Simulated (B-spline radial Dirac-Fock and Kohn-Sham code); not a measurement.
**X-ray scattering factor of Ts**

System: the Ts atom in the configuration [Rn] 5f14 6d10 7s1 7p6 (an excited configuration).

Method: relativistic Hartree-Fock (Dirac-Fock) wave functions, averaged over the configuration. Computed with a radial finite-basis atomic code. f₀ is the Fourier transform of the spherical electron density, S the Waller-Hartree incoherent function, and s = sin θ/λ. The electron scattering factor follows from the Mott-Bethe formula f_e = 0.023934 Å⁻¹·(Z − f₀)/s².

| s (Å⁻¹) | f₀ | S | f_e (Å) |
| --- | --- | --- | --- |
| 0 | 117.000 | 0.000 | – |
| 0.08 | 112.771 | 4.535 | 15.816 |
| 0.09 | 111.805 | 5.356 | 15.350 |
| 0.12 | 108.647 | 7.734 | 13.883 |
| 0.14 | 106.426 | 9.255 | 12.912 |
| 0.17 | 103.060 | 11.498 | 11.544 |
| 0.21 | 98.652 | 14.439 | 9.958 |
| 0.26 | 93.387 | 17.887 | 8.360 |
| 0.31 | 88.428 | 21.001 | 7.116 |
| 0.38 | 82.008 | 24.997 | 5.800 |
| 0.46 | 75.426 | 29.278 | 4.702 |
| 0.56 | 68.284 | 34.191 | 3.718 |
| 0.69 | 60.560 | 39.897 | 2.837 |
| 0.84 | 53.362 | 45.674 | 2.159 |
| 1.02 | 46.536 | 51.636 | 1.621 |
| 1.24 | 40.187 | 57.920 | 1.196 |
| 1.51 | 34.442 | 64.537 | 0.867 |
| 1.84 | 29.095 | 71.357 | 0.621 |
| 2.25 | 23.695 | 77.770 | 0.441 |
| 2.74 | 18.731 | 83.243 | 0.313 |
| 3.34 | 14.945 | 88.634 | 0.219 |
| 4.07 | 12.491 | 94.116 | 0.151 |
| 4.96 | 10.404 | 99.056 | 0.104 |

f₀ starts at the number of electrons, 117, and has fallen to half at s ≈ 0.73 Å⁻¹. The sum of ⟨r²⟩ over the electrons is 101.7 bohr². It fixes the forward electron scattering factor, f_e(0) = (a₀/3)Σ⟨r²⟩ = 17.941 Å.
